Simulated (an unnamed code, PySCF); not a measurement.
C4H8OSi, SMILES OCCC#C[SiH3]. Atoms are numbered in the order given.

```xyz
14

O     -3.5313     0.3355     0.5583
C     -2.2742    -0.1020     0.1348
C     -1.1547     0.8442     0.5867
C      0.1704     0.3820     0.2120
C      1.2643    -0.0402    -0.1230
Si     2.9099    -0.6634    -0.6143
H     -3.7565     1.1332     0.0686
H     -2.1097    -1.0929     0.5845
H     -2.2178    -0.2372    -0.9627
H     -1.3256     1.8466     0.1536
H     -1.2191     0.9636     1.6814
H      3.8651    -0.5368     0.5260
H      2.8112    -2.0998    -1.0091
H      3.4289     0.1232    -1.7723
```

Coordinates come from a PBE0-D3(BJ)/def2-SVP optimisation. This is a generated structure with no PubChem entry under its InChIKey; it may be hypothetical. One conformer was computed; it need not be the lowest.

Vertical ionisation energy (IE) and electron affinity (EA) in eV. Rows of orbital energies are one-electron estimates. Where ΔSCF, EOM or ADC give a negative EA the extra electron is unbound and the value depends on the basis.

```csv
level,IE,EA
"−ε(HOMO), −ε(LUMO), M06-2X/def2-TZVP (PySCF)",8.93,-0.89
"−ε(HOMO), −ε(LUMO), PBE/def2-TZVP (PySCF)",6.38,0.90
"ΔSCF, CAM-B3LYP/def2-SVPD (unnamed code), final states of multiplicity 2 and 2",9.86,-1.46
"ΔSCF, PBE/def2-SVPD (unnamed code), final states of multiplicity 2 and 2",9.12,-1.03
```

### Question
What vertical singlet–triplet gap does ΔSCF give with CAM-B3LYP/def2-SVPD (unnamed code) and with PBE/def2-SVPD (unnamed code)? (An estimate is asked for; the answer gives what the named calculation found.)

### Answer
5.14 and 4.98 eV (triplet above singlet where positive).
